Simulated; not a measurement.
Shift of the 1s eigenvalue on ionisation to the NIST ground configuration of the next ion, ion minus parent (eV) across the periodic table, ions of charge +3 in their NIST ground configurations, period by period with the f blocks last; some elements are not shown. Calculated with a radial shooting solver on a logarithmic mesh with Libxc functionals: scalar-relativistic Kohn-Sham, PBE, spin-unpolarised, spherical densities, finite nucleus; Fermi nuclear charge, rms radius of each element as measured or else 0.836 A^(1/3) + 0.57 fm.

B -68.78  C -25.85  N -29.06  O -33.66  F -35.82  Ne -37.90
Mg -41.92  Al -43.89  Si -17.44  P -18.75  S -18.87  Cl -19.99  Ar -21.10
K -22.20  Ca -23.29  Sc -24.38  Ti -20.58  V -21.11  Cr -21.65  Mn -22.20  Fe -22.75  Co -23.31  Ni -23.86  Cu -24.42  Zn -24.97  Ga -25.52  Ge -15.63  As -16.41  Se -15.57  Br -16.24  Kr -16.91
Rb -17.57  Sr -18.23  Zr -15.10  Nb -15.58  Mo -16.08  Tc -16.59  Ru -17.10  Rh -17.61  Pd -18.12  Ag -18.63  Cd -19.14  In -19.65  Sn -13.25  Sb -13.77  Te -12.84  I -13.29  Xe -13.75
Cs -14.20  Ba -14.65  Lu -21.89  Hf -13.90  Ta -14.26  W -14.61  Re -14.97  Os -15.34  Ir -15.71  Pt -16.09  Au -16.46  Hg -16.84  Tl -17.22  Pb -12.91  Bi -13.33  Po -11.89  At -12.24  Rn -12.59
Fr -12.94  Ra -13.28  Lr -18.78  Rf -10.52  Db -12.74  Sg -13.01  Bh -13.30  Hs -11.31
La -15.10  Ce -20.16  Pr -20.20  Nd -20.29  Pm -20.41  Sm -20.54  Eu -20.68  Gd -20.83  Tb -20.98  Dy -21.14  Ho -21.29  Er -21.44  Tm -21.60  Yb -21.75
Ac -13.63  Th -15.34  Pa -15.55  U -15.80  Np -16.07  Pu -16.34  Am -16.62  Cm -16.90  Bk -17.17  Cf -17.45  Es -17.72  Fm -17.99  Md -18.25  No -18.52

Cost: 204 timed runs behind this needed 0.03 to 5.2 s of wall time each (median 0.15 s), on one thread (processor not recorded).
